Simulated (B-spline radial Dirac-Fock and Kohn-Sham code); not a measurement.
# How the binding energies of Cf⁴⁰⁺ add up

System: Cf⁴⁰⁺ in the configuration [Kr] 4d10 4f12; nuclear rms radius 5.8435 fm (A = 251).

Level of theory: relaxed Dirac-Fock hole states (ΔSCF) with Breit and QED corrections and a finite nucleus; an atomic code on a B-spline grid. Electron correlation is not included. Energies are counted from the vacuum level.

All terms are in eV, carry their sign (relaxation lowers the binding energy) and add up to the binding energy; ⟨r⟩ is the mean radius of the orbital in the initial state.

```
subshell  −ε (Koopmans)  relaxation    Breit  self-energy  vacuum polarisation  binding energy  ⟨r⟩ (bohr)
      1s       137462.8      -88.61  -599.08      -443.95               122.14        136453.3       0.012
      2s        27690.6      -45.24   -77.55       -76.10                20.42         27512.1       0.051
   2p1/2        26791.3      -51.34  -128.31        -9.35                 3.06         26605.4       0.041
   2p3/2        21514.8      -44.15   -65.12        -7.22                -0.55         21397.8       0.052
      3s         8270.3      -19.12   -16.49       -18.07                 4.87          8221.5       0.133
   3p1/2         7861.1      -20.71   -27.23        -2.78                 0.83          7811.2       0.125
   3p3/2         6606.8      -17.20   -13.21        -2.07                -0.16          6574.2       0.144
   3d3/2         5975.5      -20.64   -12.20         0.95                -0.18          5943.4       0.124
   3d5/2         5732.0      -19.50    -8.34         0.35                -0.17          5704.3       0.130
      4s         3204.6       -4.05    -4.66        -5.18                 1.40          3192.2       0.284
   4p1/2         3015.1       -4.28    -7.45        -0.78                 0.24          3002.8       0.281
   4p3/2         2658.5       -3.14    -3.42        -0.59                -0.05          2651.3       0.314
   4d3/2         2359.9       -3.53    -2.88         0.23                -0.05          2353.6       0.306
   4d5/2         2293.8       -3.18    -1.87         0.08                -0.04          2288.8       0.316
      4f         1901.3       -3.92    -0.66         0.18                -0.03          1896.8       0.298
```

For the deepest level, K (1s), the Breit terms make up -0.439 % of the binding energy, QED -0.236 % and orbital relaxation -0.065 %.

Going to the tabulated ground configuration of the next ion removes an electron from N6,7 (4f), computed at 1896.8 eV. NIST lists 1790 ± 90 eV as the ionisation energy of this species (theoretical), -106.85 eV from the computed value. Where a p, d or f shell is open in either ion the computed value averages over both j values and all terms, while the table refers to the lowest levels; that difference holds spin-orbit splitting (largest in heavy or highly charged ions), term energies where several electrons share open shells, and correlation, and it can reach 10 % or more.
